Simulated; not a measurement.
Correlation energies from several functionals, in hartree. Species: Mn [Ar] 3d5 4s2; Pb4+ [Xe] 4f14 5d10; Og [Rn] 5f14 6d10 7s2 7p6; Mo [Kr] 4d5 5s1. Method: non-relativistic Kohn-Sham, exchange-only B88, spin-polarised, spherical densities, point nucleus; computed with a radial shooting solver on a logarithmic mesh with Libxc functionals. Every spin shell is full or empty, so the densities are truly spherical. Functionals are evaluated on that one density, not self-consistently.

functional	Mn	Pb4+	Og	Mo
PW92	-2.0501	-8.3669	-12.883	-3.8119
VWN5	-2.0601	-8.4011	-12.931	-3.8295
Chachiyo	-2.0098	-8.2787	-12.759	-3.7562
PBE	-1.0397	-4.9255	-7.8549	-2.0778
PBEsol	-1.2025	-5.5042	-8.7200	-2.3657
LYP	-1.0830	-4.3241	-6.5793	-1.9973
PW91	-1.1351	-5.2859	-8.3869	-2.2518
AM05	-1.8775	-7.8943	-12.233	-3.5395
OP (B88)	-1.0348	-4.2614	-6.4958	-1.9275
TPSS	-1.0441	-4.9233	-7.8492	-2.0741
revTPSS	-1.0659	-4.9600	-7.9039	-2.1017
SCAN	-1.0566	-4.9281	-7.9052	-2.0843
r2SCAN	-1.0646	-4.9425	-7.9095	-2.1019
B95	-1.2315	-6.1367	-9.8515	-2.5012
Tao-Mo	-0.98008	-4.8183	-7.7185	-1.9947

Timing: 4 timed runs behind this took 0.23 to 0.51 s of wall time each, on one thread (processor not recorded).
